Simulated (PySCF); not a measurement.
**Relaxation of singlet AtH₅**

All numbers come from PySCF, PBE0, basis At def2-TZVP with ECP60, H def2-TZVP (scalar-relativistic core potentials, no spin–orbit coupling, density fitting). A (50,194) grid was used.

A hand-made square pyramidal start, of C4v symmetry, held to at least that symmetry:

```xyz
6
charge 0 multiplicity 1, angstrom
At    0.0000    0.0000   -0.0014
H     0.0000    0.0000    1.7886
H     1.7509    0.0000   -0.3736
H     0.0000    1.7509   -0.3736
H    -1.7509    0.0000   -0.3736
H     0.0000   -1.7509   -0.3736
```

(1) What does it relax to?

(2) How much energy is released, and in how many steps?

Results:

(1) It ends at C4v with At–H 1.722 Å, At–H 1.936 Å (×4); H–At–H 81.7° (×4), H–At–H 88.8° (×4), H–At–H 163.5° (×2). A frequency run shows a minimum. Other isomers or separated fragments may lie lower.

(2) 212.5 kJ/mol in 11 steps.

Spin–orbit coupling, left out here, can matter for elements this heavy.

The relaxation took about 2.2 core-minutes on a shared host.
